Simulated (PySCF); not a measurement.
Several molecules and their computed UV-vis stick spectra, shuffled. Method used: PySCF, TDDFT PBE0/def2-SVPD, vertical, gas phase, core orbitals frozen in the response. Geometries: PBE0-D3(BJ)/def2-SVP; one conformer of each isolated species. Triplets are in the Tamm–Dancoff approximation.

A. `FC(F)C=S`
B. `O=CC1=CSC=C1`
C. `[CH3][Al-]([CH3])([CH3])[P+](C)(C)C`
D. `F[C@@H]1S[C@@H]1F`
E. `[CH3][Mg][NH2]`

Lowest singlet levels (six at most, fewer where fewer were computed) with oscillator strengths:

1. 228 nm (f 0.000); 180 nm (f 0.041); 175 nm (f 0.009); 168 nm (f 0.033); 164 nm (f 0.045); 156 nm (f 0.017); T1 4.94 eV
2. 288 nm (f 0.061); 250 nm (f 0.000); 225 nm (f 0.041); 218 nm (f 0.012); 214 nm (f 0.251); 208 nm (f 0.057); T1 3.96 eV
3. 329 nm (f 0.000); 259 nm (f 0.019); 237 nm (f 0.210); 207 nm (f 0.000); 197 nm (f 0.003); 196 nm (f 0.275); T1 3.24 eV
4. 207 nm (f 0.064 summed over 2 states); 195 nm (f 0.001); 194 nm (f 0.060 summed over 3 states); 192 nm (f 0.063); 185 nm (f 0.048 summed over 2 states) [of 10 roots; the last level is left out, as the window may have cut its degenerate partner]; T1 5.86 eV
5. 540 nm (f 0.000); 211 nm (f 0.000); 196 nm (f 0.229); 183 nm (f 0.001); 180 nm (f 0.071); 174 nm (f 0.055); T1 1.71 eV

Task: Which spectrum belongs to which structure?

Result: 1 = D, 2 = E, 3 = B, 4 = C, 5 = A.
- A: S1 at 2.30 eV, HOMO→LUMO (100%); S1 has the pattern of n→π* at C=S; HOMO -7.39 and LUMO -3.23 eV; point group Cs, 2 of its 6 listed states under f = 0.0005.
- B: S1 at 3.77 eV, HOMO-1→LUMO (94%); Löwdin shares by element: HOMO carbon 82% or more (atoms not listed hold the other 18%); LUMO carbon 43% or more, oxygen 19%, sulfur 15% (atoms not listed hold the other 23%); HOMO -7.47 and LUMO -1.92 eV; point group Cs, 2 of its 6 listed states under f = 0.0005.
- C: S1 at 5.98 eV, HOMO-1/HOMO→LUMO (≥85%); Löwdin shares by element: HOMO (one of a set within 0.03 eV) carbon 58% or more, aluminium 18% (atoms not listed hold the other 24%); LUMO carbon 28% or more, aluminium 16% (atoms not listed hold the other 56%); HOMO -6.75 and LUMO 0.12 eV.
- D: S1 at 5.44 eV, HOMO→LUMO (99%); Löwdin shares by element: HOMO sulfur 73%, carbon 17%; LUMO sulfur 56%, carbon 32%; HOMO -7.80 and LUMO -0.51 eV; point group Cs, 1 of its 6 listed states under f = 0.0005.
- E: S1 at 4.30 eV, HOMO→LUMO (98%); Löwdin shares by element: HOMO nitrogen 71%, hydrogen 17% or more, magnesium 11%; LUMO magnesium 73%, carbon 11%, nitrogen 6%; HOMO -6.19 and LUMO -0.62 eV; point group Cs, 1 of its 6 listed states under f = 0.0005.

A slash joins orbitals within 0.01 eV of each other, whose weights are summed (≥ marks a lower bound).

Time and hardware: 5 timed runs behind this (TDDFT PBE0/def2-SVPD; inputs of 7 to 26 atoms) took 5 s to 3.8 min of wall time each (median 24 s), on one thread of AMD EPYC 9R45 (where recorded). Some hosts were shared with other jobs.
